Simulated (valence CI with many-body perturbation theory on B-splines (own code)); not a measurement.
No LXXXIX: fill in the table

Computed by configuration interaction combined with many-body perturbation theory (CI+MBPT): four valence electrons over a frozen Dirac-Fock core [Ne], radial functions for each j: 11 s, 11 p, 10 d, 8 f, 5 g, 2 h, with the one-electron correlation potential Σ1 (screened to all orders), the two-electron term Σ2, the three-electron term Σ3, Breit, model QED; selected single and double excitations, second order for the rest, scaled by the run's own slope (own B-spline code, finite nucleus).

No measured spectrum was set against this ion. As an estimate, large intervals hold to a few tenths of a per cent, small ones and those within an open d or f shell to about a per cent. Among the levels kept, up to 640 cm⁻¹ of a level comes from second order outside the variational space, and about a tenth of that is noise between levels of different J, which matters for small intervals.

| Level | E (× 10³ cm⁻¹) |
| --- | --- |
| (3s^2 3p1/2^2) J=0 | 0.00 |
| (3s^2 3p1/2 3p3/2) J=1 | 14276 |
| (3s^2 3p1/2 3p3/2) J=2 | ? |
| (3s 3p1/2^2 3p3/2) J=2 | 16640 |
| (3s 3p1/2^2 3p3/2) J=1 | 16897 |
| (3s^2 3p1/2 3d3/2) J=2 | 16946 |
| (3s^2 3p1/2 3d3/2) J=1 | ? |
| (3s 3p1/2^2 3d3/2) J=1 | 19372 |
| (3s 3p1/2^2 3d3/2) J=2 | 19469 |
| (3s^2 3p1/2 3d5/2) J=2 | 20065 |
| (3s^2 3p1/2 3d5/2) J=3 | ? |
| (3s 3p1/2^2 3d5/2) J=3 | 22436 |
| (3s 3p1/2^2 3d5/2) J=2 | 22618 |
| (3s^2 3p3/2^2) J=2 | 28761 |
| (3s^2 3p3/2^2) J=0 | 29007 |
| (3s 3p1/2 3p3/2^2) J=2 [a] | 30763 |
| (3s 3p1/2 3p3/2^2) J=3 | ? |
| (3s 3p1/2 3p3/2^2) J=0 | 31094 |
| (3s 3p1/2 3p3/2^2) J=2 [b] | ? |
| (3s 3p1/2 3p3/2^2) J=1 [a] | ? |

Levels are named by their leading jj configuration (3d3/2^4 stands for four electrons in 3d with j = 3/2), which in mixed levels can hold well under half, so a name can repeat and another be missing. Letters in brackets count levels of one name in rising energy.

Problem. The levels stand in rising order. What does the calculation give for the missing energies?

Solution. (3s^2 3p1/2 3p3/2) J=2 14375; (3s^2 3p1/2 3d3/2) J=1 17601; (3s^2 3p1/2 3d5/2) J=3 20097; (3s 3p1/2 3p3/2^2) J=3 31007; (3s 3p1/2 3p3/2^2) J=2 [b] 31239; (3s 3p1/2 3p3/2^2) J=1 [a] 31282.

Time and hardware: the run behind this took 73 s of wall time on one thread of Intel Xeon 6975P-C (Granite Rapids). The host was shared with other jobs.
